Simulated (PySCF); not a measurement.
**Level of theory and adiabatic energies of losing or gaining an electron: tribromofluoromethane**

Structure: `FC(Br)(Br)Br` (CBr3F).

All levels share the PBE0-D3(BJ)/def2-SVP structures and the PBE0-D3(BJ)/def2-SVP thermal terms; only the single-point energies (PySCF) change. Values are adiabatic energies of losing or gaining an electron (0 K, eV).

Measured (NIST Chemistry WebBook): adiabatic ionisation energy 10.67 eV.

```jsonl
{"level": "HSE06/cc-pVDZ (grid 2, conv 1e-06)", "ionisation energy to the radical cation": "10.21", "time": "110 s"}
{"level": "HSE06/ma-def2-SVP", "ionisation energy to the radical cation": "10.33", "time": "3.8 min"}
{"level": "ωB97X-D3(BJ)/ma-def2-TZVP", "ionisation energy to the radical cation": "10.74", "time": "–"}
```

Times are wall times for all single points of a level on 1 thread of Arm Neoverse N1, a shared host; the dash marks the run that also made the structures. HSE06 ran on a slower path of this set-up, which computes the density-fitting integrals anew in every SCF cycle while the other levels store them. This lengthens the times of such levels.

The spread: 0.54 eV, from 10.21 to 10.74.

Known limits: spin-orbit coupling is left out of the energies, which matters for open shells on the heavier atoms; atoms from Ga to Kr are treated without relativity.

Differences come from unrounded values, so a last digit can differ from that of the printed terms.
